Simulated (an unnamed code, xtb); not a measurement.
**Relative energy of two isomers of C4H3F3O**

We compare I, `O=C/C=C/C(F)(F)F`, a singlet, with II, `C=C(C=O)C(F)(F)F`, a singlet. Both are isolated molecules in the gas phase, relaxed with PBE-D3(BJ)/def2-SVP, each in the lowest conformer that the search found.

**Question.** Estimate which is lower in electronic energy at CCSD(T)/def2-SVP + ΔMP2/def2-TZVPP, and by roughly how much.

**Answer.** Too close to call at this level: CCSD(T)/def2-SVP + ΔMP2/def2-TZVPP gives E(II) − E(I) = +0.040 eV.

The same difference at several levels:

```json
{"level": "GFN2-xTB", "geometry": "GFN2-xTB", "E(II) − E(I) (eV)": "+0.052", "departure from the last row (eV)": "+0.013", "job, with rough time for the two": "optimisation"}
{"level": "HF/STO-3G", "geometry": "GFN2-xTB", "E(II) − E(I) (eV)": "+0.025", "departure from the last row (eV)": "−0.014", "job, with rough time for the two": "single point, 3.1 s"}
{"level": "r2SCAN-D4/def2-SVP", "geometry": "GFN2-xTB", "E(II) − E(I) (eV)": "+0.016", "departure from the last row (eV)": "−0.024", "job, with rough time for the two": "single point, 14 s"}
{"level": "PBE-D3(BJ)/def2-SVP", "geometry": "PBE-D3(BJ)/def2-SVP", "E(II) − E(I) (eV)": "+0.043", "departure from the last row (eV)": "+0.003", "job, with rough time for the two": "optimisation, 79 s"}
{"level": "HF/def2-SVP", "geometry": "PBE-D3(BJ)/def2-SVP", "E(II) − E(I) (eV)": "+0.026", "departure from the last row (eV)": "−0.014", "job, with rough time for the two": "part of the CCSD(T) run"}
{"level": "MP2/def2-SVP", "geometry": "PBE-D3(BJ)/def2-SVP", "E(II) − E(I) (eV)": "+0.006", "departure from the last row (eV)": "−0.034", "job, with rough time for the two": "part of the CCSD(T) run"}
{"level": "CCSD(T)/def2-SVP", "geometry": "PBE-D3(BJ)/def2-SVP", "E(II) − E(I) (eV)": "−0.001", "departure from the last row (eV)": "−0.041", "job, with rough time for the two": "single point"}
{"level": "CCSD(T)/def2-SVP + ΔMP2/def2-TZVPP", "geometry": "PBE-D3(BJ)/def2-SVP", "E(II) − E(I) (eV)": "+0.040", "departure from the last row (eV)": "", "job, with rough time for the two": "single point, 5.5 min"}
```

As drawn, both hold the same kinds of bond in the same numbers.

The largest departure from CCSD(T)/def2-SVP + ΔMP2/def2-TZVPP is that of CCSD(T)/def2-SVP, 0.041 eV. The last row adds to CCSD(T) the change of the MP2 difference between the two basis sets, here +0.041 eV.

With thermal terms from frequencies at re-optimised GFN2-xTB minima (ideal gas, soft modes damped towards free rotors, one conformer each, 298.15 K, 1 atm): on the last row, ΔE + ΔZPE = +0.041, ΔH = +0.037, ΔG = +0.058 eV.

The correlated steps freeze 8 core orbitals. Programs: unnamed code, xtb 6.7.1; the last row on 2 threads of AMD EPYC (Zen 3) on a shared host.
